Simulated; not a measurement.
All-electron atom: U+ in [Rn] 5f3 7s2. Method: scalar-relativistic Kohn-Sham, exchange-only LDA, spin-polarised, spherical densities, finite nucleus; open shells are filled with parallel spins first (spin-orbit coupling, left out, can overturn this in heavy ions); Fermi nuclear charge, rms radius 5.8571 fm; computed with a radial shooting solver on a logarithmic mesh with Libxc functionals.

Radial electron density D(r) = 4 pi r^2 rho(r):

```
   r/bohr * D(r) (the largest magnitude, 180, reaches the edge; | marks zero)
0.0005463 |  *
0.0006411 |   *
0.0007524 |    *
0.0008829 |     *
 0.001028 |      *
 0.001206 |        *
 0.001416 |         *
 0.001661 |            *
 0.001949 |              *
 0.002288 |                 *
 0.002663 |                    *
 0.003125 |                        *
 0.003667 |                           *
 0.004304 |                               *
  0.00505 |                                  *
 0.005927 |                                     *
   0.0069 |                                       *
 0.008097 |                                        *
 0.009502 |                                       *
  0.01115 |                                      *
  0.01309 |                                     *
  0.01536 |                                   *
  0.01802 |                                   *
  0.02098 |                                    *
  0.02462 |                                        *
  0.02889 |                                             *
   0.0339 |                                                   *
  0.03978 |                                                      *
  0.04669 |                                                      *
  0.05435 |                                                  *
  0.06378 |                                             *
  0.07485 |                                           *
  0.08784 |                                             *
   0.1031 |                                                  *
    0.121 |                                                    *
   0.1408 |                                                *
   0.1653 |                                       *
   0.1939 |                                *
   0.2276 |                                *
   0.2671 |                                    *
   0.3134 |                                     *
   0.3648 |                              *
   0.4282 |                     *
   0.5024 |              *
   0.5896 |            *
   0.6919 |           *
    0.812 |         *
   0.9529 |      *
    1.109 |    *
    1.302 |   *
    1.528 |  *
    1.793 | *
    2.104 |*
    2.469 |*
    2.874 |*
    3.373 *
    3.958 *
    4.645 *
    5.451 *
    6.396 *
    7.446 *
    8.738 *
    10.25 *
```

D(r) has 4 maxima, at r = 0.00863, 0.0424, 0.118, 0.292 bohr, and minima at 0.0173, 0.0748, 0.208 bohr, inside which lie 1.84, 10.85, 30.06 electrons.

Timing: the calculation behind this took 2 s on one thread (processor not recorded).
